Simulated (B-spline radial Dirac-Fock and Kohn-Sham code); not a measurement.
## Core and valence levels of Pa⁴⁰⁺

System: protactinium as Pa⁴⁰⁺, configuration [Kr] 4d10 4f5; nuclear rms radius 5.6995 fm (A = 231).

Input file task.json (cfg lists n, l and occupation; rrms is the nuclear radius in fm):

```json
{"items": [{
  "Z": 91,
  "q": 40,
  "cfg": [[1, 0, 2], [2, 0, 2], [2, 1, 6], [3, 0, 2], [3, 1, 6], [3, 2, 10], [4, 0, 2], [4, 1, 6], [4, 2, 10], [4, 3, 5]],
  "A": 231,
  "rrms": 5.6995,
  "do": ["binding"]
}]}
```

Command: `python xray_run.py task.json out`

The computed values come from a radial B-spline solver: Dirac-Fock energy differences between relaxed states, corrected for Breit and QED terms. No correlation. Energies are counted from the vacuum level.

All terms are in eV, carry their sign (relaxation lowers the binding energy) and add up to the binding energy; ⟨r⟩ is the mean radius of the orbital in the initial state.

```csv
subshell,−ε (Koopmans),relaxation,Breit,self-energy,vacuum polarisation,binding energy,⟨r⟩ (bohr)
K (1s),115021.4,-78.32,-462.27,-326.59,80.30,114234.6,0.014
L1 (2s),22883.1,-37.54,-57.86,-53.01,12.53,22747.2,0.057
L2 (2p1/2),22088.7,-43.13,-95.21,-4.38,1.41,21947.4,0.047
L3 (2p3/2),18458.4,-37.43,-51.81,-4.87,-0.37,18363.9,0.057
M1 (3s),7011.6,-13.73,-12.05,-12.60,2.96,6976.2,0.149
M2 (3p1/2),6653.9,-15.02,-19.85,-1.39,0.37,6618.1,0.140
M3 (3p3/2),5802.5,-12.66,-10.35,-1.34,-0.11,5778.0,0.158
M4 (3d3/2),5240.9,-15.52,-8.96,0.76,-0.12,5217.0,0.136
M5 (3d5/2),5068.4,-14.68,-6.10,0.32,-0.11,5047.8,0.141
N1 (4s),2863.1,-2.65,-3.47,-3.70,0.87,2854.2,0.313
N2 (4p1/2),2700.3,-2.81,-5.57,-0.39,0.11,2691.6,0.310
N3 (4p3/2),2451.0,-2.21,-2.79,-0.39,-0.03,2445.5,0.339
N4 (4d3/2),2190.7,-2.48,-2.24,0.20,-0.03,2186.1,0.330
N5 (4d5/2),2141.9,-2.27,-1.44,0.08,-0.03,2138.2,0.338
"N6,7 (4f)",1827.0,-2.78,-0.35,0.15,-0.02,1824.0,0.316
```

For the deepest level, K (1s), the Breit terms make up -0.405 % of the binding energy, QED -0.216 % and orbital relaxation -0.069 %.

Spin-orbit splittings: 2p 3583.5 eV, 3p 840.0 eV, 3d 169.2 eV, 4p 246.1 eV, 4d 47.86 eV.

Going to the tabulated ground configuration of the next ion removes an electron from N6,7 (4f), computed at 1824.0 eV. NIST lists 1830 ± 90 eV as the ionisation energy of this species (theoretical), +6.02 eV from the computed value, within the stated uncertainty.
